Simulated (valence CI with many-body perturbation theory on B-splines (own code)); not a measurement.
E1 line list for Fm XCVI

Calculated by relativistic CI+MBPT: three valence electrons over a frozen Dirac-Fock core [He], radial functions for each j: 11 s, 11 p, 9 d, 7 f, 5 g, 2 h, 1 i, with the one-electron correlation potential Σ1 (screened to all orders), the two-electron term Σ2, the three-electron term Σ3, Breit, model QED; selected single and double excitations, second order for the rest (own B-spline code, finite nucleus).

No measured spectrum was set against this ion. As an estimate, large intervals hold to a few tenths of a per cent, small ones and those within an open d or f shell to about a per cent.

Lines 51 to 100 of 202 in falling wavelength, among levels below 31334 eV, chosen from the strongest by gf and those to the six lowest levels. Wavelengths and rates use the calculated energies. Electric multipoles are in the length gauge, E1 and E2 with the static RPA response of the core. Weak lines are less certain than strong ones. Lines between different terms over intervals too small for the method are left out, as are lines whose strength nearly cancels. The highest levels of a list are the least certain.

Levels are named by their leading jj configuration (3d3/2^4 stands for four electrons in 3d with j = 3/2), which in mixed levels can hold well under half, so a name can repeat and another be missing. Letters in brackets count levels of one name in rising energy.

| λ vac (nm) | Upper | Lower | A (s⁻¹) | log gf | Branch % |
| --- | --- | --- | --- | --- | --- |
| 0.2199 | (2p1/2^2 4s) J=1/2 | (2p1/2^2 3p3/2) J=3/2 | 2.43e+14 | -0.45 | 28.7 |
| 0.2198 | (2s^2 4s) J=1/2 | (2s^2 3p3/2) J=3/2 | 3.22e+14 | -0.33 | 35.7 |
| 0.1980 | (2s^2 4f7/2) J=7/2 | (2s^2 3d5/2) J=5/2 | 1.09e+15 | 0.71 | 93.3 |
| 0.1913 | (2s 2p1/2 4d3/2) J=5/2 | (2s 2p1/2 3p3/2) J=5/2 | 9.00e+13 | -0.53 | 10.7 |
| 0.1889 | (2s 2p3/2^2) J=5/2 | (2s^2 2p3/2) J=3/2 | 7.28e+13 | -0.63 | 96.7 |
| 0.1879 | (2s^2 4f5/2) J=5/2 | (2s^2 3d3/2) J=3/2 | 8.07e+14 | 0.41 | 58.6 |
| 0.1877 | (2p1/2 2p3/2^2) J=3/2 | (2s 2p1/2 2p3/2) J=1/2 | 1.86e+14 | -0.40 | 39.9 |
| 0.1876 | (2p1/2 2p3/2^2) J=3/2 | (2s 2p1/2 2p3/2) J=3/2 [b] | 2.25e+13 | -1.32 | 4.8 |
| 0.1871 | (2p1/2 2p3/2^2) J=5/2 | (2s 2p1/2 2p3/2) J=3/2 [b] | 2.30e+14 | -0.14 | 50.6 |
| 0.1864 | (2p1/2 2p3/2 3s) J=3/2 [b] | (2s 2p1/2 3s) J=1/2 [b] | 1.73e+14 | -0.44 | 9.9 |
| 0.1863 | (2p3/2^3) J=3/2 | (2s 2p3/2^2) J=3/2 | 4.61e+14 | -0.02 | 65.8 |
| 0.1859 | (2s^2 4d5/2) J=5/2 | (2s^2 3p3/2) J=3/2 | 4.56e+14 | 0.15 | 24.6 |
| 0.1857 | (2p1/2 2p3/2 3p1/2) J=5/2 | (2s 2p1/2 3p1/2) J=3/2 | 2.28e+14 | -0.15 | 6.7 |
| 0.1856 | (2p1/2 2p3/2 3p1/2) J=3/2 [b] | (2s 2p1/2 3p1/2) J=1/2 [b] | 2.27e+14 | -0.33 | 6.8 |
| 0.1855 | (2s 2p3/2 3p3/2) J=5/2 [b] | (2s^2 3p3/2) J=3/2 | 4.24e+14 | 0.12 | 27.0 |
| 0.1852 | (2s 2p3/2 3d3/2) J=3/2 [b] | (2s^2 3d3/2) J=3/2 | 3.03e+14 | -0.20 | 4.3 |
| 0.1851 | (2p1/2 2p3/2 3s) J=5/2 | (2s 2p1/2 3s) J=3/2 | 2.25e+14 | -0.16 | 21.7 |
| 0.1851 | (2s 2p3/2 3p1/2) J=1/2 | (2s^2 3p1/2) J=1/2 | 3.13e+14 | -0.49 | 13.2 |
| 0.1851 | (2s 2p3/2 3p1/2) J=3/2 [b] | (2s^2 3p1/2) J=1/2 | 3.06e+14 | -0.20 | 19.4 |
| 0.1850 | (2p1/2 2p3/2 3p1/2) J=3/2 [a] | (2s 2p1/2 3p1/2) J=1/2 [a] | 1.30e+14 | -0.57 | 3.8 |
| 0.1850 | (2s 2p3/2 3s) J=1/2 | (2s^2 3s) J=1/2 | 3.14e+14 | -0.49 | 15.2 |
| 0.1849 | (2s 2p3/2 3d3/2) J=5/2 [b] | (2s^2 3d3/2) J=3/2 | 6.63e+14 | 0.31 | 10.9 |
| 0.1849 | (2s 2p1/2 2p3/2) J=3/2 [b] | (2s^2 2p1/2) J=1/2 | 3.05e+14 | -0.20 | 99.9 |
| 0.1848 | (2s 2p1/2 2p3/2) J=1/2 | (2s^2 2p1/2) J=1/2 | 3.18e+14 | -0.49 | 99.6 |
| 0.1847 | (2s 2p3/2 3p3/2) J=3/2 [b] | (2s^2 3p3/2) J=3/2 | 3.06e+14 | -0.20 | 30.5 |
| 0.1847 | (2p1/2^2 2p3/2) J=3/2 | (2s 2p1/2^2) J=1/2 | 2.29e+14 | -0.33 | 99.9 |
| 0.1846 | (2s 2p3/2 3d3/2) J=1/2 [b] | (2s^2 3d3/2) J=3/2 | 3.04e+14 | -0.51 | 4.1 |
| 0.1846 | (2s 2p3/2 3s) J=3/2 [b] | (2s^2 3s) J=1/2 | 2.92e+14 | -0.22 | 26.0 |
| 0.1846 | (2p1/2 2p3/2 3s) J=3/2 [a] | (2s 2p1/2 3s) J=1/2 [a] | 1.86e+14 | -0.42 | 19.6 |
| 0.1845 | (2s 2p3/2 3p3/2) J=1/2 [b] | (2s^2 3p3/2) J=3/2 | 2.67e+14 | -0.56 | 75.9 |
| 0.1845 | (2p1/2 2p3/2^2) J=1/2 | (2s 2p1/2 2p3/2) J=3/2 [b] | 3.20e+14 | -0.49 | 66.5 |
| 0.1842 | (2p1/2 2p3/2^2) J=3/2 | (2s 2p1/2 2p3/2) J=5/2 | 2.45e+13 | -1.30 | 5.2 |
| 0.1841 | (2s 2p3/2^2) J=1/2 | (2s^2 2p3/2) J=3/2 | 2.42e+14 | -0.61 | 98.5 |
| 0.1841 | (2s 2p3/2^2) J=3/2 | (2s^2 2p3/2) J=3/2 | 4.70e+14 | -0.02 | 98.9 |
| 0.1837 | (2p1/2 2p3/2^2) J=5/2 | (2s 2p1/2 2p3/2) J=5/2 | 2.19e+14 | -0.18 | 48.2 |
| 0.1831 | (2p1/2 2p3/2^2) J=3/2 | (2s 2p1/2 2p3/2) J=3/2 [a] | 2.31e+14 | -0.33 | 49.5 |
| 0.1826 | (2p1/2 2p3/2^2) J=5/2 | (2s 2p1/2 2p3/2) J=3/2 [a] | 5.34e+12 | -1.80 | 1.2 |
| 0.1623 | (2p1/2^2 4p1/2) J=1/2 | (2p1/2^2 3s) J=1/2 | 3.76e+14 | -0.53 | 20.5 |
| 0.1617 | (2s 2p1/2 4p1/2) J=3/2 | (2s 2p1/2 3s) J=3/2 | 2.09e+14 | -0.48 | 15.7 |
| 0.1615 | (2s^2 4p1/2) J=1/2 | (2s^2 3s) J=1/2 | 3.69e+14 | -0.54 | 72.6 |
| 0.1501 | (2s 2p1/2 4d3/2) J=3/2 [b] | (2s 2p1/2 3p1/2) J=1/2 [b] | 2.19e+14 | -0.53 | 7.5 |
| 0.1489 | (2s^2 4d3/2) J=3/2 | (2s^2 3p1/2) J=1/2 | 3.94e+14 | -0.28 | 13.3 |
| 0.1487 | (2s 2p1/2 4d3/2) J=3/2 [a] | (2s 2p1/2 3p1/2) J=1/2 [a] | 3.72e+14 | -0.31 | 22.8 |
| 0.1486 | (2s 2p1/2 4d3/2) J=5/2 | (2s 2p1/2 3p1/2) J=3/2 | 4.03e+14 | -0.10 | 47.7 |
| 0.07723 | (2s 2p1/2 3s) J=1/2 [a] | (2s 2p1/2 2p3/2) J=3/2 [b] | 8.25e+13 | -1.83 | 6.3 |
| 0.07706 | (2s 2p1/2 3s) J=3/2 | (2s 2p1/2 2p3/2) J=3/2 [b] | 1.87e+14 | -1.18 | 13.1 |
| 0.07679 | (2s 2p1/2 3s) J=1/2 [b] | (2s 2p1/2 2p3/2) J=3/2 [b] | 6.91e+14 | -0.91 | 56.6 |
| 0.07672 | (2p1/2 2p3/2 3s) J=5/2 | (2p1/2 2p3/2^2) J=5/2 | 5.61e+14 | -0.53 | 54.1 |
| 0.07666 | (2p1/2 2p3/2 3s) J=3/2 [b] | (2p1/2 2p3/2^2) J=5/2 | 8.61e+14 | -0.52 | 49.0 |
| 0.07648 | (2s 2p1/2 3s) J=3/2 | (2s 2p1/2 2p3/2) J=5/2 | 9.10e+14 | -0.50 | 63.6 |

Time and hardware: the calculation behind this took 2.3 min of wall time on one thread of Arm Neoverse V1. The host was shared with other jobs.
